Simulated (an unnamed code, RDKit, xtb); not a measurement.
Molecule: difluoro(methyl)borane, CH3BF2 (charge 0, singlet). SMILES: CB(F)F

Atoms: B1, F2, F3, C4, H5, H6, H7. Bonds: B1-F2, B1-F3, B1-C4, C4-H5, C4-H6, C4-H7.

Optimised bond lengths (Å) and angles (degrees) at several levels: GFN-FF with xtb; UFF with RDKit; B3LYP-D3(BJ)/def2-TZVP with the unnamed code.

| coordinate | GFN-FF | UFF | B3LYP-D3(BJ)/def2-TZVP |
|---|---|---|---|
| B1-F2 | 1.338 | 1.445 | 1.327 |
| B1-F3 | 1.338 | 1.444 | 1.328 |
| B1-C4 | 1.561 | 1.586 | 1.557 |
| C4-H5 | 1.085 | 1.110 | 1.089 |
| C4-H6 | 1.085 | 1.109 | 1.093 |
| C4-H7 | 1.085 | 1.109 | 1.094 |
| F2-B1-F3 | 122.3 | 119.9 | 115.8 |
| F2-B1-C4 | 118.8 | 120.2 | 122.8 |
